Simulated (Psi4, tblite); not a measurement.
Interaction energy of C3H6O ··· H4Ge (SMILES CC(C)=O and [GeH4]). Monomers: optimised at B3LYP-D3(BJ) (def2-TZVP), held rigid. Orientation: lowest of the rigid-body minima from ten starts at GFN2-xTB. R is the distance of the centres of mass, along which the second monomer moves.

- GFN2-xTB (tblite)
- SAPT0/jun-cc-pVDZ, frozen core (Psi4)

Interaction energies in kJ/mol; the last columns give the difference from SAPT0:

```csv
R / Å,GFN2-xTB,SAPT0/jun-cc-pVDZ,GFN2-xTB − SAPT0/jun-cc-pVDZ
3.24,20.53,75.43,-54.90
3.44,-12.64,32.88,-45.52
3.64,-27.13,10.29,-37.42
3.84,-30.65,-0.89,-29.75
4.06,-28.13,-6.03,-22.11
4.23,-24.28,-7.26,-17.02
4.53,-16.89,-6.88,-10.01
4.84,-10.64,-5.41,-5.23
5.37,-4.35,-3.14,-1.21
6.01,-1.43,-1.59,0.16
7.08,-0.27,-0.58,0.31
8.34,-0.06,-0.22,0.16
```

GFN2-xTB is furthest from SAPT0/jun-cc-pVDZ at 3.24 (-54.90 kJ/mol, below); its mean absolute difference over the points is 18.65 kJ/mol.
